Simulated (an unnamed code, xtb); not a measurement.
C2H3F2I: 3 structures ranked

3 gas-phase structures of C2H3F2I, found in a search over its isomers (lower ones may exist). Each was relaxed with GFN2-xTB; where two conformers were screened, the lower at r2SCAN-D4/def2-SVP is listed:

A. `FC(F)CI`, a singlet
B. `CC(F)(F)I`, a singlet
C. `FC[C@H](F)I`, a singlet

**Question.** Which do you expect lowest at r2SCAN-D4/def2-SVP, and how would the others follow?

**Answer.** Calculated order at r2SCAN-D4/def2-SVP: B (0.0), A (3.0), C (14.9) kcal/mol.

Energies above the lowest of each column, in kcal/mol; the last columns are at PBE0-D3(BJ)/def2-SVP geometries (a dash: not run or not comparable):

```
structure  GFN2-xTB  HF/STO-3G  r2SCAN-D4/def2-SVP  PBE0-D3(BJ)/def2-SVP  CCSD(T)/def2-SVP + ΔMP2/def2-TZVPP
        B       0.0        0.0                 0.0                   0.0                                 0.9
        A       1.7        4.8                 3.0                   1.1                                 0.0
        C       7.3       13.1                14.9                  13.0                                   –
```

CCSD(T)/def2-SVP + ΔMP2/def2-TZVPP has A and B within 1 kcal/mol of each other at the bottom, and every level picks one of them. CCSD(T)/def2-SVP + ΔMP2/def2-TZVPP orders those it was run on as A (0.0), B (0.9) kcal/mol. Less than 1 kcal/mol parts A and B, so the order within that pair means little. Flexible structures stand in one conformer each, not always the lowest. Frequencies (PBE0-D3(BJ)/def2-SVP) were run for A, B alone. Atoms past krypton carry core potentials in the def2 sets, without spin–orbit terms. ΔMP2 is the change of the MP2 energy from the smaller to the larger basis.

Programs: unnamed code, xtb 6.7.1.

Wall time of the runs with 8 atoms in the input: unnamed code (15 runs), 1.3 s to 6.3 min each. They ran on one thread of Intel Xeon at 2.5 GHz (Skylake/Cascade Lake). Each time covers all that its run computed. The hosts were shared with other jobs. The unnamed code was a development build.
